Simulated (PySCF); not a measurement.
## Ionisation energy of Np⁶²⁺ by level of theory

Np⁶²⁺ [Ar] 3d10 4s2 4p1 [4p1/2^1, M_J = 1/2] → Np⁶³⁺ [Ar] 3d10 4s2, as a difference of total energies. Calculation: PySCF 2.14, in an even-tempered Gaussian basis (16 s from 11 bohr⁻², ratio 2.8; 14 p from 15 bohr⁻², ratio 2.8; 8 d from 26 bohr⁻², ratio 2.8; 4 f from 59 bohr⁻², ratio 3); the two-component X2C-1e Hamiltonian. Correlated levels: [Ne] frozen; the 78 highest virtual spinors dropped. "Screened" scales the spin-orbit matrix elements by Boettger's factors to mimic the two-electron term; Breit and QED terms are absent.

| method | ionisation energy (eV) |
| --- | --- |
| GHF (spin-free) | 4188.1 |
| GMP2 (spin-free) | 4188.9 |
| GHF (screened spin-orbit) | 4431.1 |
| GMP2 (screened spin-orbit) | 4431.7 |

Breit and QED terms and the two-electron picture change are absent.

The spin-free rows lack the spin-orbit shift.

For comparison: 4441 ± 15 eV (theoretical estimate listed by NIST; NIST Atomic Spectra Database, ionization energies).
